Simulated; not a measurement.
Reactions of C₂H₆GeSe, SMILES `C=[C]([GeH3])[SeH]`.

Computed with an electronic-structure code on PBE0-D4/def2-TZVP structures; ΔE is electronic, products minus reactants. CCSD(T)/CBS is the MP2 limit (def2-TZVPP, def2-QZVPP) plus CCSD(T) − MP2 in def2-TZVPP, frozen cores. This one scheme is used for every species, atoms too. DFT in def2-TZVPP. B3LYP here is the variant with VWN-RPA as its local correlation; programs differ in this. No spin–orbit coupling; open shells (•) take unrestricted orbitals. Spin–orbit coupling would lower the free atoms: a little for C; clearly for Ge, Se. Elements past krypton have def2 core potentials. For Br, Ge, Se, Te outer-core shells are correlated without core-valence functions, so the limit isn't a true one: a few kJ/mol of doubt a bond, and 10 to 20 or more in all where bonds break to atoms. Scalar relativity is left out up to krypton. One conformer a species, not always the lowest. Close contacts that the SMILES don't draw, and that count in the energies: Se···B 2.25 Å in `B[SiH](F)[SeH]`.

| reaction | B3LYP-D4 (kcal/mol) | B2PLYP (kcal/mol) | PBE0-D4 (kcal/mol) | HF/CBS(def2) (kcal/mol) |
| --- | --- | --- | --- | --- |
| `C=[C]([GeH3])[SeH]` → 2 C• + Ge• + 6 H• + Se• | 783.5 | 775.1 | 785.4 | 563.2 |
| `C=[C]([GeH3])[SeH]` + `N[SiH2][SiH3]` → `N[SiH2][SiH2][SeH]` + `C=[CH][GeH3]` | -23.1 | -22.9 | -24.1 | -25.5 |
| `C=[C]([GeH3])[SeH]` + `FC1O[SiH2]1` → `FC1([SeH])O[SiH2]1` + `C=[CH][GeH3]` | 1.8 | 2.0 | 2.2 | 2.0 |
| `C=[C]([GeH3])[SeH]` + `B[SiH2]F` → `B[SiH](F)[SeH]` + `C=[CH][GeH3]` | -27.4 | -27.4 | -32.1 | -16.8 |
| `C=[C]([GeH3])[SeH]` + HCl → `C=C(Cl)[SeH]` + GeH₄ | 11.3 | 11.8 | 11.4 | 12.3 |
| `C=[C]([GeH3])[SeH]` + H₂Te → `C=[C]([GeH3])[TeH]` + H₂Se | -1.5 | -1.5 | -1.2 | -0.9 |
| `C=[C]([GeH3])[SeH]` → `[SeH][CH]1[CH2][GeH2]1` | 14.0 | 12.5 | 8.8 | 18.4 |
| `C=[C]([GeH3])[SeH]` + `FC1C=N1` → `FC1([SeH])C=N1` + `C=[CH][GeH3]` | 4.4 | 4.4 | 4.7 | 3.9 |
| `C=[C]([GeH3])[SeH]` → `[CH3][GeH2][CH]=[Se]` | -3.0 | -4.9 | -3.0 | -1.6 |
| `C=[C]([GeH3])[SeH]` + HBr → `C=[C]([GeH3])Br` + H₂Se | 2.7 | 2.5 | 3.0 | 1.7 |

Give the CCSD(T)/CBS values in the same order. (Best estimate.)

The calculation gave: 788.6, -23.8, 2.3, -27.9, 13.8, -2.7, 10.2, 4.9, -5.3, 3.1 kcal/mol.

Largest T1 diagnostic: 0.015, for `FC1O[SiH2]1`.

Wall times of runs on species here (2 to 11 atoms): PBE0-D4/def2-TZVPP single point (20 runs), 0.2 to 7.5 s each on 2 to 4 threads; CCSD(T)/def2-QZVPP single point (6 runs), 0.95 to 33 s each on 2 threads, plus one NVIDIA H100 GPU for one of the runs; PBE0-D4/def2-TZVP relaxation (20 runs), 0.65 to 90 s each on 2 to 4 threads; CCSD(T)/def2-TZVPP single point (20 runs), 0.25 s to 5.1 min each on 2 to 4 threads, plus one NVIDIA H100 GPU for one of the runs. They ran on various AMD EPYC, Arm Neoverse and Intel Xeon processors (where recorded). Some hosts and some GPUs were shared, so the times are rough. The program was a development build.
